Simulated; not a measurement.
`[OH][Al]([F])[ZnH]` + H–F → `[OH][Al]([F])[F]` + `[ZnH2]` at 400 K and 1 bar (cleavage of the Al–Zn bond).

Computed with an electronic-structure code on PBE0-D4/def2-TZVP structures; ΔE is electronic, products minus reactants. CBS: MP2 limit from def2 TZ/QZ plus the TZ coupled-cluster correction, frozen cores. This one scheme is used for every species. Scalar relativity is left out up to krypton. Each species was taken in one conformer, which may not be the lowest.

```csv
species,CCSD(T)/CBS energy (Eh),H − E (kJ/mol),S (J/(mol·K))
`[OH][Al]([F])[ZnH]`,-2196.69547,89.1,368.0
H–F,-100.39570,36.5,182.2
`[OH][Al]([F])[F]`,-517.59653,73.2,321.8
`[ZnH2]`,-1779.54550,43.9,212.3
```

H − E and S are ideal-gas, rigid-rotor, harmonic terms from PBE0-D4/def2-TZVP, for one conformer and one mirror image of each species. 1 Eh = 2625.50 kJ/mol, R = 8.31446 J/(mol·K).

Task: By hand: ΔE, ΔH, ΔS and ΔG.

Result: ΔE = (-517.59653) + (-1779.54550) − (-2196.69547) − (-100.39570) = -0.05086 Eh = -133.5 kJ/mol. Δ(H − E) = 73.2 + 43.9 − 89.1 − 36.5 = -8.5, so ΔH = -142.0 kJ/mol. ΔS = 321.8 + 212.3 − 368.0 − 182.2 = -16.1 J/(mol·K). ΔG = -142.0 − 400 × (-16.1)/1000 = -135.6 kJ/mol.

Task: By hand: the equilibrium constant, and the temperature at which ΔG would vanish if ΔH and ΔS stayed fixed.

Result: log₁₀ K = −ΔG/(RT ln 10) = 17.7. ΔG = 0 at ΔH/ΔS = 8820 K, far beyond where these terms or the molecules hold.

ΔH outweighs TΔS. A doubt of 5 kJ/mol in ΔE shifts log₁₀ K by 0.7 here. Other conformers and mirror images would add mixing entropy, several J/(mol·K) or more a flexible species. These are equilibria of isolated gas molecules and say nothing of rates. Largest T1 diagnostic: 0.016 (customary marks: 0.02 for closed shells, 0.045 for open ones).

Wall-clock times of runs on species here (2 to 6 atoms): PBE0-D4/def2-TZVP relaxation (4 runs), 0.76 to 62 s each; PBE0-D4/def2-TZVP vibrational analysis (4 runs), 1.2 s to 1.8 min each. They ran on 2 threads of AMD EPYC 7R13 or Arm Neoverse V1 (where recorded). Some hosts were shared, and the program was a development build.
